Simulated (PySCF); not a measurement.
# Where the electron goes

Species: C₅H₆N₂.
Z-matrix (Å and degrees, PBE0-D3(BJ)/def2-SVP geometry), rows numbered from 1:
```
N 
C   1  1.3758
C   2  1.4025  1  122.12
C   3  1.3893  2  119.14  1  -177.69
C   4  1.3942  3  119.18  2    -0.03
N   5  1.3310  4  122.26  3    -0.12
C   6  1.3230  5  118.75  4     0.11
H   1  1.0114  2  116.75  3  -162.03
H   1  1.0110  2  117.11  3   -22.22
H   3  1.0941  2  120.11  1     2.09
H   4  1.0927  3  120.41  2  -179.97
H   5  1.0954  4  120.77  3  -179.96
H   7  1.0988  2  119.08  1    -2.20
```

Method used: TDDFT CAM-B3LYP/def2-SVPD, vertical, gas phase, core orbitals frozen in the response (PySCF).

Frontier orbitals with the atoms that hold most of them (Löwdin shares over 4%, at most four atoms; ? is withheld):

| orbital | ε (eV) | atoms |
| --- | --- | --- |
| LUMO+2 | 1.29 | N1 16%, H9 15%, H8 12%, C2 11% |
| LUMO+1 | 1.05 | C2 19%, C5 17%, C4 13%, C7 9% |
| LUMO | ? | N6 22%, C3 21%, C7 16%, C4 15% |
| HOMO | -7.47 | ? |
| HOMO-1 | -8.66 | ? |
| HOMO-2 | -9.27 | C4 26%, C3 25%, N6 16%, C7 12% |
| HOMO-3 | -11.17 | N1 35%, N6 17%, C2 14%, C5 13% |

(1) Give the leading atoms of the HOMO-1.

(2) Give the leading atoms of the HOMO.

(3) What is the LUMO energy, and the HOMO–LUMO gap?

Answers

(1) N6 (bonded to 2 C) 59%; C7 (bonded to C, N and H) 11%; C5 (bonded to C, N and H) 11%; C4 (bonded to 2 C and H) 5%. By element: nitrogen 59% or more, carbon 27% or more.

(2) N1 (bonded to C and 2 H) 26%; C5 (bonded to C, N and H) 16%; C2 (bonded to 2 C and N) 14%; C7 (bonded to C, N and H) 14%. By element: carbon 45% or more, nitrogen 26% or more.

(3) ε(LUMO) = 0.42 eV; the gap is 7.90 eV (0.2903 hartree).

Problem. How does S1 compare with the orbital gap of 7.90 eV?

Solution. S1 is at 4.78 eV (f = 0.068), 3.12 eV below the gap, made of HOMO→LUMO (92%). Without the coupling terms of the response equations the lowest excitation would equal the gap.

Problem. Give energy, strength and leading configuration of S1, S2, S3 and S8, and follow the Löwdin shares of the leading atoms from the occupied to the empty orbital.

Solution. 
- S1 (4.78 eV, f 0.068), HOMO→LUMO (92%): N1 26% → at most 15%, C5 16% → at most 15%, N6 at most 14% → 22%, C3 at most 14% → 21%
- S2 (5.03 eV, f 0.0048), HOMO-1→LUMO (97%): N6 59% → 22%, C7 11% → 16%, C3 at most 6% → 21%
- S3 (5.65 eV, f 0.093), HOMO→LUMO+1 (75%): N1 26% → at most 10%, C5 16% → 17%, C2 14% → 19%
- S8 (6.97 eV, f 0.330), HOMO-2→LUMO (75%): C4 26% → 15%, C3 25% → 21%, N6 16% → 22%

Löwdin shares depend on the basis, the more so with diffuse functions.

Timing: the TDDFT CAM-B3LYP/def2-SVPD run behind this (13 atoms in its input) took 85 s of wall time on one thread (processor not recorded).
